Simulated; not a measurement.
Kinetic energies: the exact non-interacting value of the Kohn-Sham orbitals and orbital-free approximations, as 100 (|E| - |E exact|)/|E exact|, negative where the magnitude is too small. Species: H 1s1; Tc [Kr] 4d5 5s2; Ga8+ [Ar] 3d5; O+ [He] 2s2 2p3. Method: non-relativistic Kohn-Sham, LDA (Slater exchange, Perdew-Wang correlation), spin-polarised, spherical densities, point nucleus; computed with a radial shooting solver on a logarithmic mesh with Libxc functionals. Every spin shell is full or empty, so the densities are truly spherical. Functionals are evaluated on that one density, not self-consistently.

functional,H,Tc,Ga8+,O+
exact (hartree),0.466675,4199.49,1896.78,73.7123
Thomas-Fermi,-9.01,-5.53,-6.28,-8.94
von Weizsacker,0.00,-56.35,-50.24,-21.57
TF + vW,+90.99,+38.12,+43.48,+69.49
TF + vW/9,+2.10,-0.68,-0.75,-0.23
TF + vW/5,+10.99,+3.20,+3.68,+6.74
LC94,+1.66,+0.07,0.00,+0.10
APBEK,+1.53,+0.13,+0.08,+0.18
revAPBEK,+2.42,+0.33,+0.33,+0.79
Perdew 92,+2.12,-0.68,-0.74,-0.21
Thakkar,+1.89,-0.52,-0.45,+0.15
LKT,+61.68,+20.32,+23.80,+43.17
PG1,+54.25,+16.00,+18.94,+36.40
DePristo-Kress,+2.12,-0.07,-0.09,-0.63
Ernzerhof,+5.80,-0.38,-0.32,+1.15

Time and hardware: 4 timed runs behind this took 0.05 to 0.19 s of wall time each, on one thread (processor not recorded).
